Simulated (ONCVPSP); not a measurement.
**Pseudopotential generation for Bk: ONCV, LDA (Perdew-Wang 92), scalar-relativistic.**

ONCVPSP 4.0.1 input, shortened (lines: element, Z, core and valence counts, functional; n l f; lmax; l rc ep ncon nbas qcut; lloc lpopt rc5 dvloc0; l nproj debl; icmod fcfact rcfact), LDA (Perdew-Wang 92), scalar-relativistic:

```
  Bk 97.00   13    5  -001012      upf
    1    0    2.00
    2    0    2.00
    2    1    6.00
    3    0    2.00
    3    1    6.00
    3    2   10.00
    4    0    2.00
    4    1    6.00
    4    2   10.00
    4    3   14.00
    5    0    2.00
    5    1    6.00
    5    2   10.00
    5    3    8.00
    6    0    2.00
    6    1    6.00
    6    2    1.00
    7    0    2.00
    3
    0    2.10    0.00    4    8    7.10
    1    1.55    0.00    4    8    4.20
    2    2.85    0.00    4    9    3.90
    3    1.20    0.00    3    8   11.50
    3    5    1.20    0.00
    0    2    2.40
    1    1    2.40
    2    2    2.20
    3    0    1.50
    4    0.40    0.00
```

Question: Does the generator finish with these settings?

Answer: Yes, a potential is produced and its reference levels are reproduced.

Question: Estimate the cutoffs (Ha) at which the residual kinetic energy of the hardest occupied pseudo-wave falls to 1 and 0.1 mHa per electron.

Answer: 73 Ha and 87 Ha.

Question: Does the potential have ghost states?

Answer: Ghosts flagged at negative energy: s at -316.2 eV, p at -133.8 eV; GHOST(+) flagged for d at 72.2 eV. A true bound ghost makes a file unfit for plane-wave use.

Question: Which valence shell sets the plane-wave cutoff?

Answer: 6p: 73 Ha for 1 mHa per electron, against 58 Ha for 5f.

Question: Tests: 5f9 6s2 6p6 6d0 7s2; 5f9 6s2 6p6 6d0 7s1; 5f9 6s2 6p6 6d0 7s0; 5f9 6s2 6p6 6d1 7s1. Which has the largest error in its energy relative to the reference configuration, and how large is it?

Answer: 5f9 6s2 6p6 6d0 7s0, with -121 meV (all-electron minus pseudo) on +15.05 eV.

Run time: the ONCVPSP run behind this took 8 s of wall time on one thread (processor not recorded).
